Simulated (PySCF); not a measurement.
Md⁹²⁺ (mendelevium, charge +92) across methods

[He] 2s2 2p5, 2P determinant. Calculation: PySCF 2.14, in an even-tempered Gaussian basis (18 s from 86 bohr⁻², ratio 2.2; 14 p from 110 bohr⁻², ratio 2.2; 5 d from 420 bohr⁻², ratio 2.4; 5 f from 630 bohr⁻², ratio 2.4; 4 g from 950 bohr⁻², ratio 2.4); the spin-free X2C one-electron Hamiltonian (Gaussian nucleus).

| method | E (hartree) | mean ε 2s β (eV) | mean ε 2p α (eV) | mean ε 2p β (eV) | Σ⟨r²⟩ (bohr²) | ⟨S²⟩ |
| --- | --- | --- | --- | --- | --- | --- |
| PBE | -21400.19 | -38348.3 | -33059.5 | -33018.1 | 0.01855 | 0.750 |
| LDA | -21380.81 | -38318.6 | -33049.2 | -33003.4 | 0.01856 | 0.750 |
| revPBE | -21401.76 | -38350.4 | -33059.6 | -33018.3 | 0.01855 | 0.750 |
| r2SCAN | -21399.22 | -38381.5 | -33090.7 | -33047.0 | 0.01854 | 0.750 |
| PBE0 | -21398.99 | -38419.5 | -33123.9 | -33080.1 | 0.01855 | 0.750 |
| M06 | -21399.91 | -38425.9 | -33132.5 | -33080.1 | 0.01854 | 0.750 |
| UHF | -21395.06665 | -38631.4 | -33315.3 | -33264.6 | 0.01854 | 0.750 |

Spin-orbit coupling, absent here, splits the open shell strongly.
